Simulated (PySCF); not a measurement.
ClH6NOSi2, SMILES O[Si@H](Cl)N[SiH3]. Heavy atoms are numbered as in [OH:1][Si@H:2]([Cl:3])[NH:4][SiH3:5]. Hydrogens are named by the atom that carries them.

The structure is a stationary point at r2SCAN-D4/def2-SVP. The structure was generated by enumeration; whether it is a known compound was not checked. The values are those of a single conformer.

Method: PySCF with PBE/def2-TZVP.

Atomic charges (e), one atom of each kind:

```json
[
 {"atom": "O1 (OH)", "Mulliken": "-0.46", "meta-Löwdin": "-0.72", "Löwdin": "-0.09", "IAO": "-0.77"},
 {"atom": "Si2 (SiH)", "Mulliken": "0.50", "meta-Löwdin": "1.04", "Löwdin": "-0.28", "IAO": "1.19"},
 {"atom": "Cl3", "Mulliken": "…", "meta-Löwdin": "-0.30", "Löwdin": "0.24", "IAO": "-0.32"},
 {"atom": "N4 (NH)", "Mulliken": "-0.43", "meta-Löwdin": "-0.79", "Löwdin": "-0.21", "IAO": "-0.94"},
 {"atom": "Si5 (SiH3)", "Mulliken": "…", "meta-Löwdin": "0.55", "Löwdin": "0.13", "IAO": "0.70"},
 {"atom": "H on O1", "Mulliken": "…", "meta-Löwdin": "0.35", "Löwdin": "0.18", "IAO": "0.37"},
 {"atom": "H on Si2", "Mulliken": "…", "meta-Löwdin": "-0.11", "Löwdin": "-0.03", "IAO": "-0.14"},
 {"atom": "H on N4", "Mulliken": "0.22", "meta-Löwdin": "0.25", "Löwdin": "0.18", "IAO": "0.28"},
 {"atom": "H on Si5", "Mulliken": "-0.03", "meta-Löwdin": "-0.09", "Löwdin": "-0.04", "IAO": "-0.12"}
]
```

Task: Fill in the missing entries. (An estimate is asked for; the answer gives what the named calculation found.)

Result: 
- Cl3, Mulliken: -0.23
- Si5 (SiH3), Mulliken: 0.20
- H on O1, Mulliken: 0.31
- H on Si2, Mulliken: -0.03

Computed Mayer and Wiberg (Löwdin basis) orders of the bonds:
```csv
bond,Mayer,Wiberg
O1–Si2,1.28,1.73
Si2–Cl3,1.12,1.75
Si2–N4,1.18,1.45
N4–Si5,1.09,1.40
```
